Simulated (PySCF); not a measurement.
How methods differ on the ionisation energy of Po

Po [Xe] 4f14 5d10 6s2 6p4 (3P) → Po⁺ [Xe] 4f14 5d10 6s2 6p3 (4S), as a difference of total energies. Calculation: PySCF 2.14, in def2-SVP with the def2 core potential (60 electrons) (4s4p2d, 26 functions); a scalar-relativistic core potential. Correlated levels: valence: 5s2 5p6 5d10 frozen. The calculations carry no spin-orbit coupling.

**Question.** Order these methods by the ionisation energy they give, lowest first.
A. B3LYP
B. PBE
C. SCS-MP2 (valence)
D. UHF

**Answer.** D (7.232 eV), C (7.646 eV), B (8.245 eV), A (8.439 eV).

Spin-orbit coupling is strong in these open shells (close to jj coupling). The scalar numbers leave it out and a first-order estimate fails, so it can dominate the gap to the real levels.

Errors of the correlated levels include the incompleteness of this basis and the frozen core.

For comparison: 8.418 eV (measured; NIST Atomic Spectra Database, ionization energies).
